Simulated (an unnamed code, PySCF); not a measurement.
C5H14Ge (SMILES C[CH2][GeH]([CH3])[CH2]C), singlet, geometry from GFN2-xTB, with bond 13-4 at 2.4 times its length. Base run: CASSCF(4,6)/STO-3G run with PySCF.

The PySCF input:
```python
from pyscf import gto, scf, mcscf
import numpy

mol = gto.M(
    atom='''
Ge   -0.09465405    0.24429412    0.42317560
C    -0.24801767    1.89155650   -0.66652859
C     1.82200215   -0.24155786    0.70498925
C     2.56347563   -0.51027886   -0.59675094
C    -1.10414780   -1.25264351   -0.42507100
C    -2.58915059   -0.95853180   -0.58354777
H    -0.71171677    0.52529402    1.78576069
H    -1.27515810    2.24236481   -0.69919094
H     0.07762712    1.70373127   -1.68626212
H     0.36676246    2.68657268   -0.25458308
H     2.31202684    0.56981614    1.24491610
H     1.87510622   -1.12257403    1.34561997
H     1.46217765   -2.49498600   -1.88961721
H     2.54090128    0.36856239   -1.23842869
H     3.60517493   -0.76547391   -0.40675776
H    -0.97255421   -2.15410144    0.17519940
H    -0.66758914   -1.45908210   -1.40381500
H    -3.04041756   -0.74650246    0.38385069
H    -2.74188909   -0.09277129   -1.22479769
H    -3.10891646   -1.80727491   -1.02623090
''',
    basis='sto-3g',
    verbose=4,
)

mf = scf.RHF(mol)
mf.kernel()
mc = mcscf.CASSCF(mf, 6, 4)
mc.fix_spin_(ss=0.0)
mc.kernel()
occ = numpy.linalg.eigvalsh(mc.fcisolver.make_rdm1(mc.ci, mc.ncas, mc.nelecas))[::-1]
ss = mc.fcisolver.spin_square(mc.ci, mc.ncas, mc.nelecas)[0]
print('natural occupations', occ.round(4), ' <S^2>', round(ss, 4))
```

Programs used: unnamed code, PySCF; a row that names a program was run with it.

The base run was repeated with changes; each row names its change, and settings that it needs were set with it.

```csv
change,ΔE vs base (mEh),natural occupations,<S^2> of the state
base,0.000,1.98 1.30 0.70 0.02 0.00 0.00,0.00
orbitals = fixed (CASCI),[?],1.99 1.31 0.69 0.01 0.00 0.00,0.00
"active space = 2 electrons, 4 orbitals",13.905,1.30 0.70 0.00 0.00,0.00
state_average = 2 states,0.053,-,-
correction = SC-NEVPT2,-276.3,1.98 1.30 0.70 0.02 0.00 0.00,0.00
fix_spin_ = off,0.000,1.98 1.30 0.70 0.02 0.00 0.00,0.00
"active space = 10 electrons, 8 orbitals",-13.604,2.00 2.00 1.98 1.97 1.30 0.70 0.03 0.02,0.00
"code = unnamed; correction = SC-NEVPT2, all electrons",-276.9,-,-
"active space = 8 electrons, 9 orbitals",[?],[?],0.00
orbitals = fixed (CASCI); correction = SC-NEVPT2,[?],1.99 1.31 0.69 0.01 0.00 0.00,0.00
start = MP2 natural orbitals,-0.094,1.98 1.30 0.70 0.02 0.00 0.00,0.00
```

**Question.** Complete the blanks.

**Answer.** 
- orbitals = fixed (CASCI), ΔE vs base (mEh): 17.747
- active space = 8 electrons, 9 orbitals, ΔE vs base (mEh): -27.253
- active space = 8 electrons, 9 orbitals, natural occupations: 1.98 1.97 1.97 1.30 0.70 0.03 0.02 0.02 0.00
- orbitals = fixed (CASCI); correction = SC-NEVPT2, ΔE vs base (mEh): -274.7

Active orbitals are taken around the Fermi level unless the row says otherwise; CASSCF can end in different local minima, and two programs can end on different orbitals. State-averaged rows give the lowest state.
